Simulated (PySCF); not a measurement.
CH₅F₂GaO, neutral, multiplicity 1. Atoms are numbered in the order given.

```xyz
10

Ga     0.3993    -0.5489     0.2921
H      1.2561    -1.7383    -0.1975
F      1.1071     0.8340     1.1621
F     -1.3032    -0.7411     0.7246
C     -1.2834     1.0491    -1.6881
O      0.0416     0.8454    -1.1936
H     -2.0113     1.0690    -0.8654
H     -1.5130     0.2032    -2.3471
H     -1.3182     1.9781    -2.2740
H      0.3408     1.6114    -0.6736
```

Geometry optimised at PBE0-D3(BJ)/def2-SVP. The structure was generated by enumeration; whether it is a known compound was not checked.

The numbers are results of PySCF with M06-2X/def2-TZVP, not measurements.

ESP charges are fitted to the potential on shells at 1.4 to 2.0 van der Waals radii. Atomic charges (e):

| atom | Löwdin | IAO | ESP fit |
|---|---|---|---|
| Ga1 | 0.09 | 1.16 | 1.00 |
| H2 | -0.11 | -0.18 | -0.22 |
| F3 | -0.19 | -0.60 | -0.51 |
| F4 | -0.17 | -0.59 | -0.47 |
| C5 | -0.32 | -0.20 | -0.09 |
| O6 | 0.11 | -0.48 | -0.51 |
| H7 | 0.12 | 0.16 | 0.11 |
| H8 | 0.12 | 0.17 | 0.14 |
| H9 | 0.11 | 0.15 | 0.10 |
| H10 | 0.22 | 0.40 | 0.46 |
